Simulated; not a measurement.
C₁₄H₁₂Zr⁻, that is ZrCp2(CCH)2 with one electron more. The state is a doublet with charge -1. Geometry PBE-D4/def2-SVP, that of the neutral singlet; atoms count from 1.

Cartesian coordinates in Å:
```
Zr 0.082 -0.118 -0.081
C -2.025 1.253 -0.254
C -2.401 -0.089 -0.546
C -1.775 -0.464 -1.775
C -1.013 0.643 -2.239
C -1.154 1.703 -1.292
H -2.352 1.840 0.613
H -3.045 -0.731 0.067
H -1.850 -1.446 -2.257
H -0.402 0.670 -3.147
H -0.682 2.691 -1.361
C 0.546 1.547 1.732
C 1.824 1.050 1.348
C 1.882 -0.331 1.700
C 0.652 -0.683 2.327
C -0.183 0.472 2.335
H 0.192 2.578 1.604
H 2.614 1.616 0.842
H 2.719 -1.010 1.497
H 0.386 -1.676 2.705
H -1.195 0.529 2.755
C -0.219 -2.310 0.029
C -0.328 -3.546 0.029
H -0.418 -4.626 0.026
C 1.788 0.107 -1.476
C 2.756 0.149 -2.251
H 3.601 0.181 -2.928
```

In the def2 sets Zr takes a core potential; there is no spin–orbit coupling. The highest occupied level of the charge -1 doublet lies above zero (up to 0.78 eV). By energy differences its removal costs 0.65 eV (vertical, to the charge 0 singlet, at PBE0-D4/def2-SVP); self-interaction error and the lack of diffuse functions both raise the level.

Problem. Estimate the Mulliken populations from the PBE0/def2-SVP orbitals of the program.

Solution. 
| atom | charge (e) | spin (α − β) | d electrons |
| --- | --- | --- | --- |
| Zr1 | 0.36 | 0.72 | 2.53 |
| C2 | -0.11 | 0.00 | – |
| C3 | -0.08 | 0.05 | – |
| C4 | -0.06 | 0.01 | – |
| C5 | -0.04 | -0.02 | – |
| C6 | -0.11 | 0.03 | – |
| H7 | 0.02 | 0.00 | – |
| H8 | 0.04 | 0.00 | – |
| H9 | 0.05 | 0.00 | – |
| H10 | 0.05 | 0.00 | – |
| H11 | 0.03 | 0.00 | – |
| C12 | -0.12 | -0.02 | – |
| C13 | -0.05 | 0.03 | – |
| C14 | -0.06 | 0.06 | – |
| C15 | -0.04 | 0.00 | – |
| C16 | -0.12 | -0.02 | – |
| H17 | 0.02 | 0.00 | – |
| H18 | 0.04 | 0.00 | – |
| H19 | 0.05 | 0.00 | – |
| H20 | 0.04 | 0.00 | – |
| H21 | 0.02 | 0.00 | – |
| C22 | 0.02 | -0.11 | – |
| C23 | -0.46 | 0.20 | – |
| H24 | -0.02 | -0.01 | – |
| C25 | 0.02 | -0.11 | – |
| C26 | -0.46 | 0.20 | – |
| H27 | -0.02 | -0.01 | – |
Mulliken values and Mayer orders depend strongly on the basis.

Problem. Where does the spin sit?

Solution. Summed by element: Zr 0.72, C 0.31, H -0.03, of 1 unpaired in all. Largest on single atoms: Zr1 0.72, C23 0.20, C26 0.20.

Problem. And the Mayer bond orders between bonded heavy atoms (over 0.3)?

Solution. Zr1–C2 0.32 (2.52 Å); Zr1–C3 0.30 (2.53 Å); Zr1–C14 0.31 (2.54 Å); Zr1–C22 0.88 (2.22 Å); Zr1–C25 0.88 (2.22 Å); C2–C3 1.21 (1.42 Å); C2–C6 1.20 (1.43 Å); C3–C4 1.21 (1.43 Å); C4–C5 1.25 (1.42 Å); C5–C6 1.23 (1.43 Å); C12–C13 1.24 (1.42 Å); C12–C16 1.20 (1.43 Å); C13–C14 1.20 (1.43 Å); C14–C15 1.22 (1.42 Å); C15–C16 1.25 (1.43 Å); C22–C23 2.44 (1.24 Å); C25–C26 2.44 (1.24 Å).
